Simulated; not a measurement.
Series: Si29H36 with surface Si-H replaced by Si-Br. Gas-phase values, no solvent. Each species was relaxed from one start; no search for lower structures was made at this level.

Computed with PBE0-D3(BJ)/def2-SVP // PBE-D3(BJ)/def2-SVP.

```csv
species,dipole moment (D),HOMO–LUMO gap (eV),LUMO (eV)
0 of 12 monohydride sites (Si29H36 nanodot),0.00,…,-1.82
"1 of 12 monohydride sites (Si29H35(Br)1 nanodot, groups spread as far apart as possible)",…,5.21,-1.96
"2 of 12 monohydride sites (Si29H34(Br)2 nanodot, groups spread as far apart as possible)",1.33,5.08,-2.10
"4 of 12 monohydride sites (Si29H32(Br)4 nanodot, groups spread as far apart as possible)",…,5.08,-2.20
```

Problem. Some entries are withheld; supply them.

Solution. 
- 0 of 12 monohydride sites (Si29H36 nanodot), HOMO–LUMO gap (eV): 5.35
- 1 of 12 monohydride sites (Si29H35(Br)1 nanodot, groups spread as far apart as possible), dipole moment (D): 1.57
- 4 of 12 monohydride sites (Si29H32(Br)4 nanodot, groups spread as far apart as possible), dipole moment (D): 0.00
